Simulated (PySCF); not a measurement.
Isomers of C3H8S. Gas-phase values, no solvent. One relaxed conformer stands for each flexible species; it need not be the lowest. Strings in code marks are SMILES.

Quantity: vertical ionisation energy (energy after one electron is removed minus that of the parent at the parent's geometry), in eV.

A: `CCSC` (C–C–S–C torsion 67°)
B: `CCCS` (C–C–C–S torsion -177°, C–C–S–H torsion -62°)
C: `CC(C)S` (C–C–S–H torsion 63°)

Q: Put the candidates in order of vertical ionisation energy (energy after one electron is removed minus that of the parent at the parent's geometry), lowest first, for B3LYP/6-31G* // r2SCAN-D4/def2-TZVP (PySCF).

A: A (8.46 eV), C (9.02 eV), B (9.07 eV)
